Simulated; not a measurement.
Born–Oppenheimer molecular dynamics of H$_{7}$N$_{3}$Si (11 atoms, charge 0, multiplicity 1). It goes on from the last frame of an earlier run, with new velocities.

The calculation used RKS PBE0/STO-3G.

```json
{"ensemble": "NVT, Langevin thermostat", "time step": "2 fs", "steps asked": "40", "set temperature": "1000 K", "friction": "0.01 /fs", "seed": "522236"}
```

First frame:

```xyz
11
Properties=species:S:1:pos:R:3
Si 0.017 -0.012 0.005
H 0.202 -0.081 1.392
N 1.662 0.285 -0.646
H 2.336 -0.466 -0.232
H 1.634 0.015 -1.629
N -1.033 1.307 -0.433
H -0.920 1.721 -1.363
H -0.877 2.058 0.220
N -0.609 -1.603 -0.568
H -1.552 -1.680 -0.051
H -0.922 -1.489 -1.545
```

How far do the bonds stretch over the last three quarters of this one trajectory? (Pairs bonded in most of those frames.)


```csv
bond,mean (Å),spread (Å),shortest,longest
Si1–H2,1.454,0.042,1.39,1.52
Si1–N3,1.758,0.042,1.67,1.81
Si1–N6,1.756,0.057,1.65,1.88
Si1–N9,1.782,0.038,1.72,1.84
N3–H4,1.058,0.021,1.03,1.09
N3–H5,1.050,0.093,0.93,1.20
N6–H7,1.043,0.027,1.00,1.09
N6–H8,1.047,0.040,0.99,1.11
N9–H10,1.065,0.112,0.90,1.26
N9–H11,1.069,0.052,1.00,1.16
```

Mean temperature of the second half: 675 K. The mean temperature of the second half is 33 % below the set value. A step of 2 fs is long for free X–H stretches (periods near 10 fs) and can bias their spread and the temperature. A run of 0.08 ps of so small a system gives no equilibrium averages. Limits of this set-up: minimal basis.

The run took 61 s on 1 thread of Arm Neoverse V2 (shared host), peak memory 0.088 GiB.
